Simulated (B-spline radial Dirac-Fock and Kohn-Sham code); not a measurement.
**Ionisation of each subshell: Rn⁷¹⁺**

System: the Rn⁷¹⁺ ion, configuration [Ne] 3s2 3p3; nuclear rms radius 5.6915 fm (A = 222).

Input of the calculation (task.json; shells as n, l, electrons):

```json
{"items": [{
  "Z": 86,
  "q": 71,
  "cfg": [[1, 0, 2], [2, 0, 2], [2, 1, 6], [3, 0, 2], [3, 1, 3]],
  "A": 222,
  "rrms": 5.6915,
  "do": ["binding"]
}]}
```

Command: `python xray_run.py task.json out`

These are calculated numbers from a radial finite-basis atomic code; the model is Dirac-Fock (average of configuration) total-energy differences with a finite nucleus, the Breit interaction including its frequency dependence, and self-energy and vacuum-polarisation corrections. Electron correlation is not included. Energies are counted from the vacuum level. Subshells whose hole state is unreliable or did not converge are left out.

All terms are in eV, carry their sign (relaxation lowers the binding energy) and add up to the binding energy; ⟨r⟩ is the mean radius of the orbital in the initial state.

```
  subshell  −ε (Koopmans)  relaxation    Gaunt  retardation      QED  binding energy  ⟨r⟩ (bohr)
    K (1s)       105425.1      -33.89  -413.18        37.55  -202.34        104813.3       0.015
   L1 (2s)        24255.5       -6.44   -48.07         3.35   -33.01         24171.4       0.062
L3 (2p3/2)        20781.0       -6.92   -50.66        11.30    -4.32         20730.4       0.060
   M1 (3s)         9709.9       -0.69   -12.34         1.30    -9.02          9689.1       0.151
 M2,3 (3p)         8979.2       -0.73   -15.37         3.11    -1.30          8964.9       0.155
```

For the deepest level, K (1s), the Breit terms make up -0.358 % of the binding energy, QED -0.193 % and orbital relaxation -0.032 %.

Going to the tabulated ground configuration of the next ion removes an electron from M2,3 (3p), computed at 8964.9 eV. NIST lists 8710 ± 60 eV as the ionisation energy of this species (theoretical), -254.91 eV from the computed value. Where a p, d or f shell is open in either ion the computed value averages over both j values and all terms, while the table refers to the lowest levels; that difference holds spin-orbit splitting (largest in heavy or highly charged ions), term energies where several electrons share open shells, and correlation, and it can reach 10 % or more.
